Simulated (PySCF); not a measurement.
Compound: C₆H₄ClNO₂.
SMILES with atom numbers: `[O:1]=[N+:2]([O-:3])[c:4]1[cH:5][cH:6][c:7]([Cl:8])[cH:9][cH:10]1` (hydrogens: H11 on C5; H12 on C6; H13 on C9; H14 on C10)

The same species was optimised twice, with GFN2-xTB and with PBE0-D3(BJ)/def2-SVP (PySCF), and the same property calculations (PySCF, gas phase) were run on both structures.

```csv
coordinate,GFN2-xTB,PBE0-D3(BJ)/def2-SVP,change
N2–C4 (Å),1.442,1.468,+0.026
C5–C6 (Å),1.380,1.389,+0.009
C9–C10 (Å),1.380,1.389,+0.009
C7–Cl8 (Å),1.718,1.725,+0.007
C7–C9 (Å),1.391,1.397,+0.006
C6–C7 (Å),1.391,1.397,+0.006
O1=N2 (Å),1.212,1.211,-0.001
N2–O3 (Å),1.212,1.211,-0.001
C4–C5 (Å),1.390,1.391,+0.001
C4–C10 (Å),1.390,1.391,+0.001
C5–C4–C10 (°),121.1,122.0,+0.9
N2–C4–C10 (°),119.4,119.0,-0.4
C4–C10–C9 (°),119.4,119.0,-0.4
C4–C5–C6 (°),119.4,119.0,-0.4
O1–N2–O3 (°),124.9,125.3,+0.4
N2–C4–C5 (°),119.4,119.0,-0.4
O1–N2–C4 (°),117.6,117.3,-0.3
O3–N2–C4 (°),117.6,117.4,-0.2
O1–N2–C4–C5 (°),0,1,+1
```

Rotational constants: A = 4020, B = 577.9, C = 505.2 MHz (GFN2-xTB) against A = 3990, B = 572.3, C = 500.5 MHz (PBE0-D3(BJ)/def2-SVP). Point groups within 0.08 Å: C2v and C2v.

On the GFN2-xTB structure: HOMO (eV) -8.05 [PBE0/pcSseg-1]; LUMO (eV) -2.76 [PBE0/pcSseg-1]; dipole (D) 3.19 [PBE0/pcSseg-1]; GIAO shielding of O1/O3 (mean) (ppm) -286.9 [PBE0/pcSseg-1]; GIAO shielding of N2 (ppm) -125.0 [PBE0/pcSseg-1]; GIAO shielding of C4 (ppm) 37.6 [PBE0/pcSseg-1]; GIAO shielding of C5/C10 (mean) (ppm) 53.7 [PBE0/pcSseg-1]; GIAO shielding of C6/C9 (mean) (ppm) 51.7 [PBE0/pcSseg-1]; GIAO shielding of C7 (ppm) 32.3 [PBE0/pcSseg-1]; GIAO shielding of Cl8 (ppm) 686.7 [PBE0/pcSseg-1].

What do these properties become on the PBE0-D3(BJ)/def2-SVP structure?

```json
{"property": "HOMO (eV)", "level": "PBE0/pcSseg-1", "on GFN2-xTB": "-8.05", "on PBE0-D3(BJ)/def2-SVP": "-8.04", "change": "+0.01"}
{"property": "LUMO (eV)", "level": "PBE0/pcSseg-1", "on GFN2-xTB": "-2.76", "on PBE0-D3(BJ)/def2-SVP": "-2.70", "change": "+0.06"}
{"property": "dipole (D)", "level": "PBE0/pcSseg-1", "on GFN2-xTB": "3.19", "on PBE0-D3(BJ)/def2-SVP": "3.08", "change": "-0.11"}
{"property": "energy, GFN2-xTB geometry as zero (kcal/mol)", "level": "PBE0/pcSseg-1", "on GFN2-xTB": "0.0", "on PBE0-D3(BJ)/def2-SVP": "-0.2", "change": "-0.2"}
{"property": "GIAO shielding of O1/O3 (mean) (ppm)", "level": "PBE0/pcSseg-1", "on GFN2-xTB": "-286.9", "on PBE0-D3(BJ)/def2-SVP": "-282.7", "change": "+4.2"}
{"property": "GIAO shielding of N2 (ppm)", "level": "PBE0/pcSseg-1", "on GFN2-xTB": "-125.0", "on PBE0-D3(BJ)/def2-SVP": "-125.8", "change": "-0.8"}
{"property": "GIAO shielding of C4 (ppm)", "level": "PBE0/pcSseg-1", "on GFN2-xTB": "37.6", "on PBE0-D3(BJ)/def2-SVP": "34.2", "change": "-3.4"}
{"property": "GIAO shielding of C5/C10 (mean) (ppm)", "level": "PBE0/pcSseg-1", "on GFN2-xTB": "53.7", "on PBE0-D3(BJ)/def2-SVP": "53.3", "change": "-0.4"}
{"property": "GIAO shielding of C6/C9 (mean) (ppm)", "level": "PBE0/pcSseg-1", "on GFN2-xTB": "51.7", "on PBE0-D3(BJ)/def2-SVP": "49.6", "change": "-2.1"}
{"property": "GIAO shielding of C7 (ppm)", "level": "PBE0/pcSseg-1", "on GFN2-xTB": "32.3", "on PBE0-D3(BJ)/def2-SVP": "31.0", "change": "-1.3"}
{"property": "GIAO shielding of Cl8 (ppm)", "level": "PBE0/pcSseg-1", "on GFN2-xTB": "686.7", "on PBE0-D3(BJ)/def2-SVP": "683.1", "change": "-3.6"}
```

The heavy atoms differ by 0.014 Å rms after alignment. Among bonds between heavy atoms N2–C4 changes most (+0.026 Å). Changes are differences of the printed values. Neither structure is proved a minimum here.

Shape of the structure used: `[O:1]=[N+:2]([O-:3])[c:4]1[cH:5][cH:6][c:7]([Cl:8])[cH:9][cH:10]1`: O1–N2–C4–C5 1°.

Wall-clock times with 14 atoms in the input: PBE0/pcSseg-1 NMR shielding (2 runs), 46 to 52 s each; PBE0-D3(BJ)/def2-SVP geometry optimisation, 95 s. They ran on one thread of Intel Xeon Platinum 8375C (where recorded). The times give a sense of scale, and aren't a controlled comparison. Some hosts were shared with other jobs.
